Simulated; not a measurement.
Reactions of CH6GeS (`S[CH2][GeH3]`).

Computed with an electronic-structure code on PBE0-D4/def2-TZVP structures; ΔE is electronic, products minus reactants. CBS: MP2 limit from def2 TZ/QZ plus the TZ coupled-cluster correction, frozen cores. This one scheme is used for every species. Functionals use def2-TZVPP. B3LYP here is the variant with VWN-RPA as its local correlation; programs differ in this. No spin–orbit coupling; open shells (•) take unrestricted orbitals. For Br, Ge outer-core shells are correlated without core-valence functions, which leaves a few kJ/mol of doubt a bond. Scalar relativity is left out up to krypton. One conformer a species, not always the lowest. Close contacts that the SMILES don't draw, and that count in the energies: S···B 2.35 Å in `CB(C)CS`.

| reaction | ωB97X-V (eV) | r2SCAN-D4 (eV) | B3LYP-D4 (eV) | CCSD(T)/CBS(def2) (eV) |
| --- | --- | --- | --- | --- |
| `S[CH2][GeH3]` + `CN[SiH2]F` → `C[N]([GeH3])[SiH2]F` + CH₃SH | -0.25 | -0.23 | -0.25 | -0.24 |
| `S[CH2][GeH3]` + `CBC` → `CB(C)CS` + GeH₄ | -0.35 | -0.44 | -0.38 | -0.35 |
| `S[CH2][GeH3]` + HCl → `Cl[CH2][GeH3]` + H₂S | 0.15 | 0.17 | 0.15 | 0.18 |
| `S[CH2][GeH3]` + `CC#CS` → `CC#C[S][GeH3]` + CH₃SH | -0.69 | -0.74 | -0.74 | -0.66 |
| `S[CH2][GeH3]` → `[CH2][GeH3]`• + `[SH]`• | 3.37 | 3.14 | 3.17 | 3.40 |
| `S[CH2][GeH3]` → `[CH3][GeH2][SH]` | -1.11 | -1.16 | -1.13 | -1.11 |
| `S[CH2][GeH3]` + `C[SiH2]O` → `C[SiH2][O][GeH3]` + CH₃SH | -0.60 | -0.57 | -0.61 | -0.53 |
| `S[CH2][GeH3]` → `[CH2]` (triplet) + `[SH][GeH3]` | 3.85 | 3.49 | 3.66 | 3.79 |
| `S[CH2][GeH3]` → `[GeH2]` + CH₃SH | 1.62 | 1.70 | 1.39 | 1.61 |
| `S[CH2][GeH3]` + HBr → `[GeH3][Br]` + CH₃SH | -1.03 | -1.03 | -1.03 | -0.95 |

Largest T1 diagnostic: 0.012, for `CC#CS`.

Wall times of runs on species here (2 to 14 atoms): PBE0-D4/def2-TZVPP single point (22 runs), 0.2 to 11 s each on 2 to 4 threads, plus one NVIDIA H100 GPU for one of the runs; PBE0-D4/def2-TZVP vibrational analysis (20 runs), 1.5 s to 3.2 min each on 2 to 4 threads, plus one NVIDIA H100 GPU for one of the runs. They ran on various AMD EPYC, Arm Neoverse and Intel Xeon processors (where recorded). Some hosts and some GPUs were shared, so the times are rough. The program was a development build.
